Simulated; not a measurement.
C3H11MoN3O (`C[O][Mo](=[NH])(=[NH])[N](C)C`) from Hartree–Fock to CCSD(T)

```xyz
19

C     0.860   -2.716   -0.751
O     1.316   -1.666    0.056
Mo    0.280   -0.370    0.965
N    -1.184   -1.113    1.533
N     1.264    0.323    2.217
N    -0.240    1.055   -0.235
C    -1.495    1.091   -0.951
C     0.543    2.253   -0.430
H     0.534   -2.350   -1.732
H     1.681   -3.424   -0.907
H     0.022   -3.246   -0.284
H    -1.830   -1.428    2.243
H     1.494    0.538    3.176
H    -2.087    1.968   -0.654
H    -2.080    0.195   -0.750
H    -1.324    1.158   -2.034
H     0.814    2.372   -1.487
H    -0.027    3.144   -0.129
H     1.459    2.216    0.157
```

The species carries charge 0 and has multiplicity 1. Correlated methods include outer-core shells of Mo, which these sets cover unevenly. Mo takes the def2 core potential. Geometry: relaxed with PBE0-D4/def2-TZVP. It is one conformer, not always the lowest. Frozen core, restricted reference.

```
     basis     HF (Eh)  MP2 corr.
  def2-SVP  -425.42893   -1.59862
def2-TZVPP  -425.87846   -2.03062
def2-QZVPP  -425.90094   -2.17226
```

**Question.** Estimate the CCSD correlation energy and the (T) correction in each basis where they were run (hartree).

**Answer.** 
```csv
basis,CCSD corr.,(T)
def2-SVP,-1.58556,-0.07638
def2-TZVPP,-1.98892,-0.11205
```

Wall times of runs on this molecule (19 atoms): PBE0-D4/def2-SVP single point, 3 s on 4 threads; PBE0-D4/def2-TZVP relaxation, 49 s on one NVIDIA H100 GPU, with 4 threads. The processor was AMD EPYC 7R13. The hosts and some GPUs were shared, so the times are rough. The program was a development build.
